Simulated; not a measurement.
Reactions of `O[SiH](F)N[SiH](O)Cl`.

Calculated with an electronic-structure code (gas phase, PBE0-D4/def2-TZVP geometries, no zero-point term in ΔE). CCSD(T)/CBS is the MP2 limit (def2-TZVPP, def2-QZVPP) plus CCSD(T) − MP2 in def2-TZVPP, frozen cores. This one scheme is used for every species. DFT in def2-TZVPP. def2 core potentials past Kr. For Ge, I outer-core shells are correlated without core-valence functions, which leaves a few kJ/mol of doubt a bond. Scalar relativity is left out up to krypton. One conformer a species, not always the lowest.

```
                                                                                             reaction  PBE0-D4 (kJ/mol)  CCSD(T)/CBS(def2) (kJ/mol)
                      `O[Si@H](F)N[Si@H](O)Cl` + `CN[SiH2]O` → `CN([SiH2]O)[SiH](O)F` + `N[SiH](O)Cl`                 9                           7
                                        `O[Si@H](F)N[Si@H](O)Cl` + H–F → `O[SiH](F)F` + `N[SiH](O)Cl`               -68                         -72
                       `O[Si@H](F)N[Si@H](O)Cl` + `[OH][GeH3]` → `O[SiH](Cl)[O][GeH3]` + `N[SiH](O)F`               -48                         -53
                    `O[Si@H](F)N[Si@H](O)Cl` + `CN[SiH2]Cl` → `CN([SiH2]Cl)[SiH](O)F` + `N[SiH](O)Cl`                16                          14
                                     `O[Si@H](F)N[Si@H](O)Cl` + CH₃OH → `CO[SiH](O)Cl` + `N[SiH](O)F`               -29                         -34
                                         `O[Si@H](F)N[Si@H](O)Cl` + HI → `O[SiH](F)I` + `N[SiH](O)Cl`                -5                          -1
                                      `O[Si@H](F)N[Si@H](O)Cl` + `BC` → `CB[SiH](O)Cl` + `N[SiH](O)F`                95                         105
                                        `O[Si@H](F)N[Si@H](O)Cl` + H₂S → `O[SiH](F)S` + `N[SiH](O)Cl`                17                          23
                                       `O[Si@H](F)N[Si@H](O)Cl` + HCl → `O[SiH](Cl)Cl` + `N[SiH](O)F`               -23                         -20
`O[Si@H](F)N[Si@H](O)Cl` + `O[SiH](O)[SiH2][SiH3]` → `O[SiH](F)[SiH2][SiH3]` + `O[SiH](O)N[SiH](O)Cl`                 3                           3
```

Largest T1 diagnostic: 0.013, for `O[SiH](F)[SiH2][SiH3]`.

Wall times of runs on species here (2 to 15 atoms): PBE0-D4/def2-TZVPP single point (24 runs), 0.15 to 8.5 s each on 2 to 4 threads, plus one NVIDIA H100 GPU for 4 of the runs; MP2/def2-QZVPP single point (15 runs), 3.5 to 33 s each on 2 to 4 threads, plus one NVIDIA H100 GPU for 5 of the runs; CCSD(T)/def2-TZVPP single point (24 runs), 0.25 s to 5.7 min each on 2 to 4 threads, plus one NVIDIA H100 GPU for 7 of the runs; PBE0-D4/def2-TZVP vibrational analysis (15 runs), 1.2 s to 2.5 min each on 2 to 4 threads. They ran on various AMD EPYC, Arm Neoverse and Intel Xeon processors (where recorded). Some hosts and some GPUs were shared, so the times are rough. The program was a development build.
